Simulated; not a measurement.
Reactions of `[OH][Ta](=[S])([Cl])[Cl]`.

Calculated with an electronic-structure code (gas phase, PBE0-D4/def2-TZVP geometries, no zero-point term in ΔE). CBS: MP2 limit from def2 TZ/QZ plus the TZ coupled-cluster correction, frozen cores. This one scheme is used for every species. def2 core potentials past Kr. For Cd, Ta outer-core shells are correlated without core-valence functions, which leaves a few kJ/mol of doubt a bond. Each species was taken in one conformer, which may not be the lowest.

```csv
reaction,CCSD(T)/def2-SVP (kJ/mol),HF/CBS(def2) (kJ/mol),CCSD(T)/CBS(def2) (kJ/mol)
`[OH][Ta](=[S])([Cl])[Cl]` + NH₃ → `[NH2][Ta](=[S])([Cl])[Cl]` + H₂O,41,47,36
`[OH][Ta](=[S])([Cl])[Cl]` + `[F][Cd][Cl]` → `[S]=[Ta]([Cl])([Cl])[Cl]` + `[OH][Cd][F]`,115,138,104
`[OH][Ta](=[S])([Cl])[Cl]` + `CC(N)=C=O` → `[NH2][Ta]([OH])(=[S])[Cl]` + `CC(Cl)=C=O`,68,65,58
`[OH][Ta](=[S])([Cl])[Cl]` + CH₄ → `[CH3][Ta](=[S])([Cl])[Cl]` + H₂O,172,169,152
`[OH][Ta](=[S])([Cl])[Cl]` + HCl → `[S]=[Ta]([Cl])([Cl])[Cl]` + H₂O,2,-2,-13
`[OH][Ta](=[S])([Cl])[Cl]` + NH₃ → `[NH2][Ta]([OH])(=[S])[Cl]` + HCl,53,62,61
```

Largest T1 diagnostic: 0.020, for `[NH2][Ta]([OH])(=[S])[Cl]`.

Wall-clock times of runs on species here (2 to 10 atoms): CCSD(T)/def2-SVP single point (13 runs), 0.1 to 11 s each; PBE0-D4/def2-TZVP vibrational analysis (13 runs), 0.8 s to 3.2 min each. They ran on 2 to 4 threads of various AMD EPYC and Arm Neoverse processors (where recorded). Some hosts were shared, so the times are rough. The program was a development build.
